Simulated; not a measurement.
Po+, 83 electrons, occupied as [Xe] 4f14 5d10 6p5 (not the ground configuration).

Calculated with a radial shooting solver on a logarithmic mesh with Libxc functionals: scalar-relativistic Kohn-Sham, PBE, spin-polarised, spherical densities, point nucleus; open shells are filled with parallel spins first (spin-orbit coupling, left out, can overturn this in heavy ions).

Energy parts (Ry):
part                        energy
total                  -44382.9590
kinetic                 50549.5367
electron-nucleus      -111031.9536
Hartree                 16904.2295
exchange-correlation     -804.7717

Orbitals (lengths in bohr, moments of r in powers of bohr; r(max) is where P^2 peaks):
orbital  occ.  eigenvalue (Ry)    r(max)
1s up       1        -6857.628  0.009470
1s down     1        -6857.626  0.009470
2s up       1        -1238.384   0.05522
2s down     1        -1238.384   0.05522
2p up       3        -1056.122   0.04622
2p down     3        -1056.121   0.04622
3s up       1        -301.2321    0.1558
3s down     1        -301.2313    0.1558
3p up       3        -249.3628    0.1565
3p down     3        -249.3619    0.1565
3d up       5        -198.1712    0.1275
3d down     5        -198.1703    0.1275
4s up       1        -70.74391    0.3495
4s down     1        -70.74250    0.3495
4p up       3        -53.75843    0.3697
4p down     3        -53.75693    0.3697
4d up       5        -34.62163    0.3748
4d down     5        -34.61993    0.3748
4f up       7        -13.61567    0.3346
4f down     7        -13.61374    0.3346
5s up       1        -13.52253    0.7529
5s down     1        -13.51833    0.7529
5p up       3         -8.68869    0.8394
5p down     3         -8.68446    0.8395
5d up       5         -3.30765    0.9957
5d down     5         -3.29761    0.9953
6p up       3         -1.08299     2.194
6p down     2         -1.03289     2.190

The highest occupied level is 6p down at -14.053 eV. Spin moment in Bohr magnetons: 1. The density falls to 0.001 e/bohr^3 at r = 4.47 bohr. Summed over all electrons, <r^2> = 66.18 bohr^2, which gives a Langevin (diamagnetic) susceptibility term of -52.4 x 10^-6 cm^3/mol.

The run behind this took 0.41 s (wall time) on one thread (processor not recorded).
